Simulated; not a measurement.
Results of a calculation; reference values are marked as such.
Species: Db3+. Configuration: [Rn] 5f14 6d2 (the NIST ground configuration). Level of theory: scalar-relativistic Kohn-Sham, OLYP, spin-unpolarised, spherical densities, point nucleus (a radial shooting solver on a logarithmic mesh with Libxc functionals).

X-ray form factor f0, the Fourier transform of the density (f0(0) = 102):

| sin(theta)/lambda (1/angstrom) | f0 (electrons) |
|---|---|
| 0.05 | 101.092 |
| 0.1 | 98.538 |
| 0.15 | 94.761 |
| 0.2 | 90.253 |
| 0.25 | 85.438 |
| 0.3 | 80.621 |
| 0.4 | 71.679 |
| 0.5 | 64.089 |
| 0.6 | 57.817 |
| 0.8 | 48.250 |
| 1 | 41.353 |
| 1.25 | 34.997 |
| 1.5 | 30.013 |
| 2 | 22.169 |

The calculation behind this took 0.21 s on one thread (processor not recorded).
